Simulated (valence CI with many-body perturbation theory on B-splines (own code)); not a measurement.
# Level structure of Db90+

Method: valence CI with perturbative core correlation (CI+MBPT): five valence electrons over a frozen Dirac-Fock core [Ne], a basis of 9 s, 9 p, 8 d, 6 f, 3 g, 1 h functions for each j, with the one-electron correlation potential Σ1, the two-electron term Σ2, the three-electron term Σ3, Breit, model QED; selected CI, second order for the rest (own B-spline code, finite nucleus).

No measured spectrum was set against this ion. As an estimate, large intervals hold to a few tenths of a per cent, small ones and those within an open d or f shell to about a per cent. Among the levels kept, up to 630 cm⁻¹ of a level comes from second order outside the variational space, and about a tenth of that is noise between levels of different J, which matters for small intervals.

Levels 46 to 53 of 53, with energies above the lowest level, (3s^2 3p1/2^2 3p3/2) J=3/2. "Leading %" is the weight of the configuration and term that name the level; weights of strongly mixed levels are sums over their largest components and can fall short. In the jj column 3d3/2^4 stands for four electrons in 3d with j = 3/2. Lifetimes count E1, E2, E3, M1 and M2 decay at the calculated energies, and are blank where another channel may lead or the interval is too uncertain; long ones can be off by a factor of two.

| No. | Configuration | Term | J | E (eV) | Leading % | Second component | Lifetime | Leading jj |
| --- | --- | --- | --- | --- | --- | --- | --- | --- |
| 46 | 3s3p³3d | ²P° | 3/2 | 3213.3 | 25 | 10 % 3s3p³3d ⁴P° | 74.0 fs | 3s 3p1/2^2 3p3/2 3d5/2 (76 %) |
| 47 | 3s²3p3d² | ²F° | 5/2 | 3215.6 | 11 | 11 % 3s²3p3d² ²D° | 120 fs | 3s^2 3p1/2 3d3/2 3d5/2 (55 %) |
| 48 | 3s²3p3d² | ⁴D° | 3/2 | 3218.1 | 43 | 18 % 3s²3p3d² ²D° | 236 fs | 3s^2 3p1/2 3d3/2 3d5/2 (95 %) |
| 49 | 3s²3p3d² | ²H° | 9/2 | 3221.9 | 56 | 31 % 3s²3p3d² ²G° | 467 fs | 3s^2 3p1/2 3d3/2 3d5/2 (99 %) |
| 50 | 3s²3p3d² | ⁴P° | 1/2 | 3224.9 | 40 | 24 % 3s²3p3d² ⁴D° | 383 fs | 3s^2 3p1/2 3d3/2 3d5/2 (81 %) |
| 51 | 3s²3p3d² | ⁴D° | 5/2 | 3291.7 | 13 | 13 % 3s²3p3d² ⁴F° | 6.41 fs | 3s^2 3p1/2 3d3/2 3d5/2 (67 %) |
| 52 | 3s²3p3d² | ²F° | 7/2 | 3292.9 | 40 | 23 % 3s²3p3d² ²G° | 7.42 fs | 3s^2 3p1/2 3d3/2 3d5/2 (80 %) |
| 53 | 3s²3p3d² | ²P° | 3/2 | 3305.2 | 22 | 16 % 3s²3p3d² ⁴D° | 6.45 fs | 3s^2 3p1/2 3d3/2 3d5/2 (74 %) |

Time and hardware: the run behind this took 2.6 min (wall time) on one thread of Intel Xeon Platinum 8488C (Sapphire Rapids). The host was shared with other jobs.
